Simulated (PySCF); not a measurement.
# $^{29}$Si chemical shifts

[PySCF 2.14.0 with density-fitted response routines: geometry: GFN2-xTB; shieldings: GIAO PBE0/pcSseg-1; non-relativistic Hamiltonian; single conformer; fast rotation and ring inversion assumed for equivalent nuclei; no solvent model]

Shieldings were converted by a linear fit to measured shifts: $^{29}$Si (scatter 8.9 ppm rms, 25.8 ppm with the 6 outliers that the fit left out vs TMS, solution or neat liquid). A few per cent of atoms miss by over 2 rms, more outside the fitted compound classes.

Give the $^{29}$Si shifts of `CC(/C=N\[SiH3])=C/C=O`, `O=C(O)C[Si@H](O)[SiH2]S`, `N[SiH](N)CC(F)=C(F)F`, `N[Si](N)(P)CC[SiH3]`, `C=C(O[SiH3])O[C@H](F)[SiH2]F`.

## Answers


```csv
compound,environment,δ (ppm)
CC(/C=N\[SiH3])=C/C=O,"silicon bonded to N, 3 H",-62.1
[O:1]=[C:2]([OH:3])[CH2:4][Si@H:5]([OH:6])[SiH2:7][SH:8],"Si5: silicon bonded to C, O, Si, H",-17.4
[O:1]=[C:2]([OH:3])[CH2:4][Si@H:5]([OH:6])[SiH2:7][SH:8],"Si7: silicon bonded to S, Si, 2 H",-60.8
N[SiH](N)CC(F)=C(F)F,"silicon bonded to C, 2 N, H",-27.7
[NH2:1][Si:2]([NH2:3])([PH2:4])[CH2:5][CH2:6][SiH3:7],"Si2: silicon bonded to C, 2 N, P",-4.3
[NH2:1][Si:2]([NH2:3])([PH2:4])[CH2:5][CH2:6][SiH3:7],"Si7: silicon bonded to C, 3 H",-61.5
[CH2:1]=[C:2]([O:3][SiH3:4])[O:5][C@H:6]([F:7])[SiH2:8][F:9],"Si8: silicon bonded to C, F, 2 H",-10.0
[CH2:1]=[C:2]([O:3][SiH3:4])[O:5][C@H:6]([F:7])[SiH2:8][F:9],"Si4: silicon bonded to O, 3 H",-41.3
```

Time and hardware: 5 timed runs behind this (PBE0/pcSseg-1 NMR shielding; inputs of 16 to 20 atoms) needed 61 to 88 s of wall time each (median 77 s), on one thread of AMD EPYC or Arm Neoverse N1. The hosts were shared with other jobs, which can slow a run.
